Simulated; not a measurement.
Reactions of H3NSSn (`[NH2][Sn][SH]`).

Isolated molecules relaxed with PBE0-D4/def2-TZVP; ΔE leaves out vibrations. CCSD(T)/CBS adds triple-zeta CCSD(T) − MP2 to the extrapolated MP2 energy (def2 sets, frozen cores). This one scheme is used for every species. DFT in def2-TZVPP. B3LYP here is the variant with VWN-RPA as its local correlation; programs differ in this. def2 core potentials past Kr. For Br, Cd, Sn, Y outer-core shells are correlated without core-valence functions, which leaves a few kJ/mol of doubt a bond. Scalar relativity is left out up to krypton. Each species was taken in one conformer, which may not be the lowest.

```json
{"reaction": "`[NH2][Sn][SH]` + `[OH][Y]([F])[Cl]` → `[OH][Sn][SH]` + `[NH2][Y]([F])[Cl]`", "HF/CBS(def2) (eV)": "0.61", "B3LYP-D4 (eV)": "0.54", "ωB97M-V (eV)": "0.56", "CCSD/CBS(def2) (eV)": "0.58", "CCSD(T)/CBS(def2) (eV)": "0.57"}
{"reaction": "`[NH2][Sn][SH]` + `[CH3][AlH][N]([SiH3])[SiH3]` → `[NH2][Sn][N]([SiH3])[SiH3]` + `[CH3][AlH][SH]`", "HF/CBS(def2) (eV)": "0.43", "B3LYP-D4 (eV)": "0.36", "ωB97M-V (eV)": "0.35", "CCSD/CBS(def2) (eV)": "0.31", "CCSD(T)/CBS(def2) (eV)": "0.29"}
{"reaction": "`[NH2][Sn][SH]` + H₂O → `[NH2][Sn][OH]` + H₂S", "HF/CBS(def2) (eV)": "0.37", "B3LYP-D4 (eV)": "0.41", "ωB97M-V (eV)": "0.37", "CCSD/CBS(def2) (eV)": "0.41", "CCSD(T)/CBS(def2) (eV)": "0.42"}
{"reaction": "`[NH2][Sn][SH]` + `FC([SiH3])S` → `[SH][Sn][SH]` + `NC(F)[SiH3]`", "HF/CBS(def2) (eV)": "-0.77", "B3LYP-D4 (eV)": "-0.72", "ωB97M-V (eV)": "-0.67", "CCSD/CBS(def2) (eV)": "-0.65", "CCSD(T)/CBS(def2) (eV)": "-0.64"}
{"reaction": "`[NH2][Sn][SH]` + `[NH2][Cd][Br]` → `[NH2][Sn][Br]` + `[NH2][Cd][SH]`", "HF/CBS(def2) (eV)": "0.11", "B3LYP-D4 (eV)": "0.00", "ωB97M-V (eV)": "0.01", "CCSD/CBS(def2) (eV)": "0.03", "CCSD(T)/CBS(def2) (eV)": "0.02"}
```

Largest T1 diagnostic: 0.017, for `[NH2][Sn][OH]`.

Wall times of runs on species here (3 to 15 atoms): PBE0-D4/def2-TZVPP single point (16 runs), 0.2 to 7.5 s each on 2 to 4 threads, plus one NVIDIA H100 GPU for 2 of the runs; B97M-V/def2-TZVPP single point (13 runs), 0.55 to 13 s each on 2 to 4 threads; CCSD(T)/def2-TZVPP single point (16 runs), 0.3 s to 2.1 min each on 2 to 4 threads, plus one NVIDIA H100 GPU for 4 of the runs; PBE0-D4/def2-TZVP vibrational analysis (13 runs), 0.8 s to 2.5 min each on 2 to 4 threads. They ran on various AMD EPYC and Arm Neoverse processors (where recorded). Some hosts and some GPUs were shared, and the program was a development build.
